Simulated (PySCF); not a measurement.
Here is a job for PySCF.
```python
from pyscf import gto, scf, dft, solvent

mol = gto.Mole()
mol.atom = '''
    C    -2.44887879   -0.07113625   -0.46887524
    S    -1.14127487    1.20912446   -0.48191049
    Si    0.56785002    0.02773115   -0.09147806
    F     0.93186825   -0.89490710   -1.34707121
    F     1.82359991    1.00196851   -0.04219286
    Cl    0.48992024   -1.13938675    1.51285073
    H    -3.38478612    0.44964728   -0.63871941
    H    -2.27063854   -0.78342343   -1.26718752
    H    -2.46866282   -0.56761200    0.49533337
'''
mol.basis = '6-31g'
mol.verbose = 3
mol.build()

mf = dft.RKS(mol)
mf.xc = 'pbe0'
mf = mf.PCM()
mf.with_solvent.method = 'IEF-PCM'
mf.with_solvent.eps = 2.3741
mf.with_solvent.lebedev_order = 41
mf.kernel()
mf.analyze()
```

Question: What dipole moment does PBE0/6-31G, IEF-PCM(toluene) (PySCF) give?

Answer: 3.91 D

Question: Predict the total energy from PBE0/6-31G, IEF-PCM(toluene).

Answer: -1386.7957 Eh

Question: Estimate the number of basis functions that PBE0/6-31G, IEF-PCM(toluene) returns for this input.

Answer: 72

Question: What is the computed HOMO energy (PBE0/6-31G, IEF-PCM(toluene))?

Answer: -8.00 eV

Question: Predict the HOMO-LUMO gap from PBE0/6-31G, IEF-PCM(toluene).

Answer: 7.27 eV
